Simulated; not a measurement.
`C[CH2][AlH][O][SiH3]` + HI → `C[CH2][AlH][I]` + silanol  (ligand exchange at the Al–O bond)

Computed with an electronic-structure code on PBE0-D4/def2-TZVP structures; ΔE is electronic, products minus reactants. CBS: MP2 limit from def2 TZ/QZ plus the TZ coupled-cluster correction, frozen cores. DFT in def2-TZVPP. def2 core potentials past Kr. For I outer-core shells are correlated without core-valence functions, which leaves a few kJ/mol of doubt a bond. Each species was taken in one conformer, which may not be the lowest.

```tsv
species	PBE0-D4 energy (Eh)
`C[CH2][AlH][O][SiH3]`	-688.53076
HI	-298.31847
`C[CH2][AlH][I]`	-619.86000
`O[SiH3]`	-366.99139
```

**Question.** Work out ΔE.

**Answer.** ΔE = (-619.86000) + (-366.99139) − (-688.53076) − (-298.31847) = -0.00216 Eh = -0.06 eV. CCSD(T)/CBS gives -0.01 eV.

Largest T1 diagnostic among the species: 0.011.

Wall times of runs on species here: CCSD(T)/def2-TZVPP single point (4 runs), 0.8 s to 8.8 min each. They ran on 2 to 4 threads of AMD EPYC 7B13 or Arm Neoverse V1 (where recorded). Some shared hosts; development build.
